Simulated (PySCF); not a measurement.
How methods differ on the ionisation energy of Rn

Rn [Rn] (1S) → Rn⁺ [Xe] 4f14 5d10 6s2 6p5 (2P), as a difference of total energies. Calculation: PySCF 2.14, in aug-cc-pVTZ-DK3 (9s8p6d3f, 84 functions); the spin-free X2C one-electron Hamiltonian (Gaussian nucleus). Correlated levels: valence: [Xe] 4f14 5d10 frozen. The calculations carry no spin-orbit coupling.

```json
{"method": "UHF", "ionisation energy (eV)": "10.769", "plus first-order spin-orbit estimate": "9.646", "error of that sum (eV)": "-1.102"}
{"method": "MP2 (valence)", "ionisation energy (eV)": "11.538", "plus first-order spin-orbit estimate": "10.415", "error of that sum (eV)": "-0.333"}
{"method": "SCS-MP2 (valence)", "ionisation energy (eV)": "11.480", "plus first-order spin-orbit estimate": "10.357", "error of that sum (eV)": "-0.391"}
{"method": "CCSD (valence)", "ionisation energy (eV)": "11.470", "plus first-order spin-orbit estimate": "10.347", "error of that sum (eV)": "-0.401"}
{"method": "CCSD(T) (valence)", "ionisation energy (eV)": "11.514", "plus first-order spin-orbit estimate": "10.391", "error of that sum (eV)": "-0.357"}
```

Reference: 10.748 eV (measured; NIST Atomic Spectra Database, ionization energies).

A first-order spin-orbit estimate (lowest level to lowest level, LS coupling) adds -1.123 eV.

Errors of the correlated levels include the incompleteness of this basis and the frozen core.
